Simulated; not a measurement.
At II, 84 electrons, occupied as [Hg] 6p4. Method: scalar-relativistic Kohn-Sham, PBE, spin-polarised, spherical densities, finite nucleus; open shells are filled with parallel spins first (spin-orbit coupling, left out, can overturn this in heavy ions); Fermi nuclear charge, rms radius 5.5391 fm; computed with a radial shooting solver on a logarithmic mesh with Libxc functionals.

Unscreened Slater integrals over Kohn-Sham orbitals (eV). They are taken over the spin-up orbitals. Empty in this configuration: 7s.

F0(6p,6p): 9.9579
F2(6p,6p): 5.4174
F0(6p,6s): 11.029
G1(6p,6s): 6.7876
F0(6p,5d): 12.282
F2(6p,5d): 3.8408
G1(6p,5d): 1.3379
G3(6p,5d): 1.1776
F0(6p,7s): 6.0116
G1(6p,7s): 0.71816
F0(6s,6s): 12.712
F0(6s,5d): 15.066
G2(6s,5d): 2.9083
F0(6s,7s): 6.1960
G0(6s,7s): 0.28954
F0(5d,5d): 21.841
F2(5d,5d): 11.496
F4(5d,5d): 7.7330
F0(5d,7s): 6.4696
G2(5d,7s): 0.26902
F0(7s,7s): 4.9493

Derived for the open shells (J is the average intra-shell exchange parameter used in DFT+U). 6p: J = F2/5 = 1.083 eV.

Time and hardware: the run behind this needed 0.29 s on one thread (processor not recorded).
